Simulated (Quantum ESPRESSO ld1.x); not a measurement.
Results of a calculation; reference values are marked as such.
The run below uses ld1.x (Quantum ESPRESSO 7.5).

```
 &input
    zed=93.0,
    iswitch=1,
    rel=0,
    dft='REVPBE',
    config='[Hg] 5f4.25 6p5.75 6d1 7s1 7p0 6f0',
    verbosity='high',
    prefix='ld1',
    max_out_wfc=37,
    file_charge='ld1.rho',
 /
```

It prints (banner and zero overlaps left out):

```
     Program LD1 v.7.5 starts

     --------------------------- All-electron run ----------------------------

     atomic number is 93.00
     dft =REVPBE   lsd =0 sic =0 latt =0  beta=0.20 tr2=1.0E-14
     Exchange-correlation= REVPBE
                           (   1   4   4   4   0   0   0)
     mesh =2019 r(mesh) = 100.62498 a.u. xmin = -7.00 dx = 0.00800
     1 Ry =  13.60569312 eV

     n l     nl                  e(Ry)          e(Ha)          e(eV)
     1 0     1S 1( 2.00)   -7551.598124751   -3775.799062376-102744.7266735
     2 0     2S 1( 2.00)   -1312.729215235    -656.364607617 -17860.5908561
     2 1     2P 1( 6.00)   -1270.480060615    -635.240030307 -17285.7618236
     3 0     3S 1( 2.00)    -332.132535024    -166.066267512  -4518.8933477
     3 1     3P 1( 6.00)    -311.437801969    -155.718900984  -4237.3271605
     4 0     4S 1( 2.00)     -84.455401234     -42.227700617  -1149.0742718
     4 1     4P 1( 6.00)     -74.872916707     -37.436458353  -1018.6979279
     3 2     3D 1(10.00)    -272.802333635    -136.401166817  -3711.6648347
     5 0     5S 1( 2.00)     -18.733369800      -9.366684900   -254.8804807
     5 1     5P 1( 6.00)     -15.007540512      -7.503770256   -204.1879907
     4 2     4D 1(10.00)     -57.007941977     -28.503970989   -775.6325641
     6 0     6S 1( 2.00)      -3.104813649      -1.552406825    -42.2431417
     5 2     5D 1(10.00)      -8.493509998      -4.246754999   -115.5600906
     4 3     4F 1(14.00)     -32.239491803     -16.119745902   -438.6406319
     5 3     5F 1( 4.25)      -1.191976673      -0.595988336    -16.2176688
     6 1     6P 1( 5.75)      -2.073589622      -1.036794811    -28.2126241
     6 2     6D 1( 1.00)      -0.655982306      -0.327991153     -8.9250939
     7 0     7S 1( 1.00)      -0.574433943      -0.287216972     -7.8155719
     7 1     7P 1( 0.00)      -0.389229497      -0.194614748     -5.2957371
     6 3     6F 1( 0.00)      -0.101063459      -0.050531730     -1.3750384

     final scf error:  5.4E-15 reached in  29 iterations

     Etot =  -52671.138881 Ry,  -26335.569440 Ha, -716627.352053 eV

     Ekin =   52660.633303 Ry,   26330.316651 Ha,  716484.416378 eV
     Encl = -124903.781370 Ry,  -62451.890685 Ha,-1699402.519216 eV
     Eh   =   20458.187909 Ry,   10229.093955 Ha,  278347.826545 eV
     Exc  =    -886.178723 Ry,    -443.089362 Ha,  -12057.075760 eV
```

Run on one thread of a shared host, so times are rough (Intel(R) Xeon(R) Processor @ 2.60GHz): 0.64 s of CPU time, 0.66 s wall, 29 iterations on 2019 mesh points.
